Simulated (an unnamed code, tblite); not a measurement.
Group exchange: CHBrClF + SO2F2 → CHBrF2 + SClO2F

Species: CHBrClF (bromochlorofluoromethane) `FC(Cl)Br`, singlet; SO2F2 `O=S(=O)(F)F`, singlet; CHBrF2 (bromodifluoromethane) `FC(F)Br`, singlet; SClO2F (sulfuryl chloride fluoride) `O=S(=O)(F)Cl`, singlet. The partners trade Cl for F: C–Cl and S–F bonds give way to C–F and S–Cl.

Shapes, held fixed at every level: PBE0-D4/def2-TZVP. Programs: unnamed code, tblite 0.8.0. The zero-point and thermal change to 298 K, harmonic and unscaled (PBE0-D4/def2-TZVP), is +0.6 kJ/mol.

(1) Estimate the reaction enthalpy at 298 K.

Answers

(1) From tabulated heats of formation (Active Thermochemical Tables, NIST-JANAF tables), ΔH(298 K) = +9.7 kJ/mol. Nearest: wB97X-V/def2-TZVPP (-1.3); farthest: GFN1-xTB (-93.8). 5 of 9 levels lie within 10 kJ/mol. The tabulated values of SO2F2, SClO2F are in doubt (older tables, estimates, or at odds with other calculations) and kept here. The wrong sign comes from GFN1-xTB, HF/def2-SVP, PBE-D4/def2-TZVPP, r2SCAN-D4/def2-TZVPP, B3LYP/6-31G* (Cartesian functions). Relativity is left out for Br. Outer-core shells of Br are correlated in most correlated rows, in sets that cover them unevenly. Core time is wall time times threads, on shared x86 and Arm servers, and rough.

| level | kind | ΔH (kJ/mol) | computed − measured | core time (all species) |
| --- | --- | --- | --- | --- |
| GFN1-xTB | semi-empirical | -84.1 | -93.8 | – |
| HF/def2-SVP | Hartree–Fock | -6.4 | -16.1 | – |
| PBE-D4/def2-TZVPP | GGA | -5.3 | -14.9 | 17 s |
| r2SCAN-D4/def2-TZVPP | meta-GGA | -0.1 | -9.7 | 35 s |
| B3LYP/6-31G* (Cartesian functions) | global hybrid | -1.7 | -11.4 | 27 s |
| wB97M-V/def2-TZVPP | range-separated hybrid | +8.2 | -1.5 | 73 s |
| wB97X-V/def2-TZVPP | range-separated hybrid | +8.4 | -1.3 | 48 s |
| B2PLYP/def2-TZVPP | double hybrid | +5.3 | -4.4 | 36 s |
| CCSD(T)/def2-TZVPP | coupled cluster or CI | +11.2 | +1.5 | 3.8 min |

Run times: wall time, on various Arm Neoverse and Intel Xeon processors (where recorded). PBE0-D4/def2-TZVP vibrational analysis in the unnamed code (4 runs, 5 atoms), 19 to 66 s each on 2 to 4 threads. The times give a sense of scale. Some hosts were shared, and the unnamed code was a development build.
